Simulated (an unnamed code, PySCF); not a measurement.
Gas-phase reaction R1 → P1, each structure at its B3LYP-D3(BJ)/def2-TZVP stationary point, reached from a drawn start; harmonic modes at that level show minima.
P1, CH4O2 (SMILES OCO) (charge 0, multiplicity 1):
```tsv
atom	x (Å)	y (Å)	z (Å)
O	-1.0448	0.5587	0.3164
C	-0.0886	-0.4028	-0.0564
O	1.1985	0.1405	-0.2184
H	-1.1009	1.2165	-0.3875
H	-0.3268	-0.8640	-1.0180
H	-0.1172	-1.1557	0.7352
H	1.4797	0.5069	0.6289
```
R1, CH4O2 (SMILES C=O.O) (charge 0, multiplicity 1, Z-matrix in Å and degrees):
```
C
O 1 1.2019
H 1 1.1046 2 122.20
H 1 1.1058 3 115.79 2 179.65
O 1 2.8229 3 82.39 4 90.75
H 5 0.9628 1 132.74 3 -147.44
H 5 0.9643 6 105.51 1 80.37
```

```
level                                  reaction energy (kJ/mol)  minus CCSD(T)/CBS(aug-cc-pVTZ, aug-cc-pVQZ)
-------------------------------------  ------------------------  -------------------------------------------
HF/aug-cc-pVDZ                                            -39.4                                          8.5
HF/aug-cc-pVQZ                                            -38.5                                          9.5
SVWN5/def2-TZVPPD                                         -92.8                                        -44.8
PBE/def2-TZVPPD                                           -52.1                                         -4.2
r2SCAN/def2-TZVPPD                                        -56.4                                         -8.4
r2SCAN-D3(BJ)/def2-TZVPPD                                 -56.3                                         -8.4
PBE0-D4/def2-TZVPPD                                       -62.9                                        -15.0
BHLYP/def2-TZVPPD                                         -52.8                                         -4.9
BHLYP-D3(BJ)/def2-TZVPPD                                  -53.6                                         -5.7
BHLYP-D4/def2-TZVPPD                                      -53.4                                         -5.5
CAM-B3LYP-D3(BJ)/def2-TZVPPD                              -53.9                                         -5.9
CAM-B3LYP-D4/def2-TZVPPD                                  -54.2                                         -6.2
wB97M-V/def2-TZVPPD                                       -51.6                                         -3.7
MP2/aug-cc-pVDZ                                           -40.8                                          7.1
SCS-MP2/aug-cc-pVQZ                                       -41.2                                          6.8
CCSD/aug-cc-pVDZ                                          -41.5                                          6.4
CCSD/aug-cc-pVTZ                                          -47.9                                          0.0
CCSD(T)/aug-cc-pVDZ                                       -39.9                                          8.0
CCSD(T)/aug-cc-pVQZ                                       -46.8                                          1.1
CCSD(T)/CBS(aug-cc-pVTZ, aug-cc-pVQZ)                     -47.9                                          0.0
```

 The comparison column counts from a level with limits of its own.

P less R. No zero-point or thermal terms. One arrangement of each flexible species, with no search for the lowest. No counterpoise correction.

Correlated levels freeze the cores. CBS: X⁻³ extrapolation of the correlation energy, Hartree–Fock from the larger set.

Codes used: the unnamed code with Gaussian orbitals; PySCF for the D3/D4 terms. Each number belongs to the level named beside it.
